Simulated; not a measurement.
Correlation energies from several functionals, in hartree. Species: Mo [Kr] 4d5 5s1; N4+ [He] 2s1; Ga13+ [Ar]; Ru3+ [Kr] 4d5; Ba [Xe] 6s2. Method: non-relativistic Kohn-Sham, PBE, spin-polarised, spherical densities, point nucleus; computed with a radial shooting solver on a logarithmic mesh with Libxc functionals. Every spin shell is full or empty, so the densities are truly spherical. Functionals are evaluated on that one density, not self-consistently.

| functional | Mo | N4+ | Ga13+ | Ru3+ | Ba |
|---|---|---|---|---|---|
| PW92 | -3.8153 | -0.21464 | -1.8210 | -3.9149 | -5.3562 |
| VWN5 | -3.8329 | -0.21566 | -1.8293 | -3.9331 | -5.3786 |
| PZ | -3.8080 | -0.21383 | -1.8201 | -3.9063 | -5.3572 |
| Wigner | -2.0736 | -0.11384 | -0.98035 | -2.1029 | -2.9696 |
| PBEsol | -2.3691 | -0.073787 | -0.96423 | -2.4247 | -3.4026 |
| P86 | -2.3625 | -0.065780 | -1.0023 | -2.4175 | -3.4225 |
| AM05 | -3.5428 | -0.18788 | -1.6640 | -3.6403 | -4.9953 |
| TPSS | -2.0780 | -0.055198 | -0.83233 | -2.1363 | -3.0117 |
| revTPSS | -2.1056 | -0.057730 | -0.84447 | -2.1615 | -3.0496 |
| Tao-Mo | -1.9983 | -0.039802 | -0.77539 | -2.0545 | -2.9105 |

Run times: 5 timed runs behind this took 0.13 to 0.37 s of wall time each (median 0.27 s), on one thread (processor not recorded).
